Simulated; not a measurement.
Reactions of CH5FOSSi, SMILES `OC[SiH](F)S`.

Computed with an electronic-structure code on PBE0-D4/def2-TZVP structures; ΔE is electronic, products minus reactants. CBS: MP2 limit from def2 TZ/QZ plus the TZ coupled-cluster correction, frozen cores. This one scheme is used for every species. Functionals use def2-TZVPP. For Ge, Se outer-core shells are correlated without core-valence functions, which leaves a few kJ/mol of doubt a bond. Scalar relativity is left out up to krypton. One conformer a species, not always the lowest.

| reaction | CCSD(T)/CBS(def2) (eV) |
| --- | --- |
| `OC[SiH](F)S` + `CC(O)[SeH]` → `OC[SiH2]S` + `CC(O)(F)[SeH]` | ? |
| `OC[SiH](F)S` + `BN[SiH2]OC` → `CO[SiH](F)S` + `BN[SiH2]CO` | 0.01 |
| `OC[SiH](F)S` + `[OH][Ge][SH]` → `OC[SiH](O)S` + `[F][Ge][SH]` | 0.16 |
| `OC[SiH](F)S` + `C[Si](C)(N)N` → `C[SiH](F)CO` + `C[Si](N)(N)S` | -0.08 |
| `OC[SiH](F)S` + H–F → `F[SiH](F)S` + CH₃OH | -1.60 |

Fill in the missing values. (Estimate.)

Computed: `OC[SiH](F)S` + `CC(O)[SeH]` → `OC[SiH2]S` + `CC(O)(F)[SeH]`: +1.81 eV.

Largest T1 diagnostic: 0.015, for `[F][Ge][SH]`.

Wall times of runs on species here (2 to 15 atoms): PBE0-D4/def2-TZVPP single point (16 runs), 0.15 to 3.4 s each; CCSD(T)/def2-TZVPP single point (16 runs), 0.25 s to 4.2 min each. They ran on 2 to 4 threads of various AMD EPYC, Arm Neoverse and Intel Xeon processors (where recorded). Some hosts were shared, and the program was a development build.
